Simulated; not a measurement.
Values are calculated unless marked as measured or tabulated.
Question: Coulomb parameter of the 3d shell of the copper ion Cu2+ in the model configuration [Ar] 3d8 4s1, as a second difference U = [E(n + 0.5) + E(n - 0.5) - 2 E(n)] / (0.5)^2 with all orbitals relaxed. "Bare": the charge of the atom changes with n. "Screened": the 4s shell takes up the change at fixed total charge, which measures U(3d,3d) + U(4s,4s) - 2 U(3d,4s). Level of theory: Dirac Kohn-Sham, PBE, spin-unpolarised, spherical densities, point nucleus; open shells are shared between the two j in proportion to 2j + 1 (a radial shooting solver on a logarithmic mesh with Libxc functionals). Estimate both.

Answer: U(bare) = 19.195 eV, U(screened by 4s) = 4.982 eV.

Time and hardware: 5 timed runs behind this took 0.11 s of wall time each, on one thread (processor not recorded).
